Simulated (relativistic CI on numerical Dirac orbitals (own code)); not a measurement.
No3+: q coefficients and field-shift factors

These numbers are calculated, not measured: Dirac-Coulomb-Breit CI, orbitals from a KLI potential per configuration, valence Slater integrals scaled by 0.85, P86 correlation energy added to each configuration, derivatives by finite differences, QED left out (own radial code, finite nucleus).

Configurations in the expansion (outside the closed core [Xe] 4f14 5d10 6s2): 5f13 6p6, 5f12 6p6 7s, 5f12 6p6 6d, 5f12 6p6 7p, 5f13 6p5 6d, 5f14 6p5, 5f12 6p6 7d, 5f12 6p6 6f. Levels of other configurations are missing.

With x = (α/α₀)² − 1 an excitation energy changes as ω = ω₀ + qx; K = 2q/ω₀ is the relative enhancement. Terms are leading LS components, so labels can repeat. The field-shift factor is F = δν/δ⟨r²⟩ for the transition from the lowest level.

Lowest level 5f13 6p6 2F°_7/2.

```tsv
Level	ω₀ (cm⁻¹)	q (cm⁻¹)	K	F (GHz/fm²)
5f13 6p6 2F°_5/2	18011.2	13780	1.53	8.5
5f12 6p6 6d 4F_9/2	75840.9	-82780	-2.18	112
5f12 6p6 6d 2K_15/2	80635.4	-81610	-2.02	107
5f12 6p6 6d 4G_11/2	81200.5	-83620	-2.06	119
5f12 6p6 6d 4F_7/2	81557.4	-82000	-2.01	111
5f12 6p6 6d 2F_5/2	83714.1	-83050	-1.98	110
5f12 6p6 6d 4H_13/2	83888.5	-101900	-2.43	212
5f12 6p6 6d 2H_9/2	85378.9	-82610	-1.94	113
5f12 6p6 6d 4G_11/2	85532.1	-93570	-2.19	171
5f12 6p6 6d 4K_17/2	85656.6	-78080	-1.82	118
5f12 6p6 7s 4H_13/2	86866.3	-119900	-2.76	307
5f12 6p6 7s 2H_11/2	88152.0	-126100	-2.86	338
5f12 6p6 6d 2F_7/2	88916.7	-89270	-2.01	167
```

For a near-neutral ion this model can misplace configurations by up to about 10,000 cm⁻¹ (more where the count of f electrons changes) and terms by 10 to 25 % of their spread. Rates follow the energies as ν³ (E1, M1) or ν⁵ (E2), so they and the lifetimes can be off by large factors. The fine structure of a lone outer electron comes out too small, for d and f at times inverted, and misplaced configurations move strength between like terms.
